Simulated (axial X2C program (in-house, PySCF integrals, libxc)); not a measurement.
**Photoelectron levels of TsCl by EOM-IP-CCSD**

Computed with an in-house all-electron X2C program for linear molecules (integrals from PySCF): two-component X2C with atomic mean-field Coulomb and Gaunt terms, Gaussian nuclei, basis Ts dyall-cv3z, Cl dyall-av3z with contracted cores.

R = 2.677 Å (near the PBE0 minimum at charge 0 of the determinant lowest at the starting distance; the state shown can have its own minimum elsewhere).

Vertical ionisation energies of TsCl to the states of TsCl⁺:

```json
{"Ω of TsCl⁺": "3/2", "vertical IE (eV)": "8.143", "above lowest (cm⁻¹)": "0", "ionised spinor": "83% Ts pπ, 12% Cl pπ", "one-hole weight": "0.96"}
{"Ω of TsCl⁺": "1/2", "vertical IE (eV)": "10.218", "above lowest (cm⁻¹)": "16734", "ionised spinor": "87% Cl pπ, 9% Cl pσ", "one-hole weight": "0.92"}
{"Ω of TsCl⁺": "3/2", "vertical IE (eV)": "10.493", "above lowest (cm⁻¹)": "18955", "ionised spinor": "87% Cl pπ, 12% Ts pπ", "one-hole weight": "0.92"}
{"Ω of TsCl⁺": "1/2", "vertical IE (eV)": "10.837", "above lowest (cm⁻¹)": "21727", "ionised spinor": "68% Cl pσ, 10% Cl pπ, 9% Ts pπ", "one-hole weight": "0.86"}
```

This point took 16 s on 1 thread of Arm Neoverse N1 (shared host).

Reference electrons by ω block (each with its −ω partner): 1/2: 37, 3/2: 20, 5/2: 8, 7/2: 2. 14 electrons of TsCl correlated (inner shells frozen), 94 natural virtual spinors (a truncated set); levels can be off by some tenths of an eV. Roots sought by Ω: (1/2: 4, 3/2: 3, 5/2: 1); rows need 60 % one-particle weight and stop where some Ω has no more roots. Missing are any skipped roots, higher Ω and states of a further excitation; these come out far too high here and may in truth be low or lowest. T1 of the reference 0.012 (Lee–Taylor). Number of frozen shells: Ts 6 s, 5 p, 4 d, 2 f; Cl 2 s, 1 p.
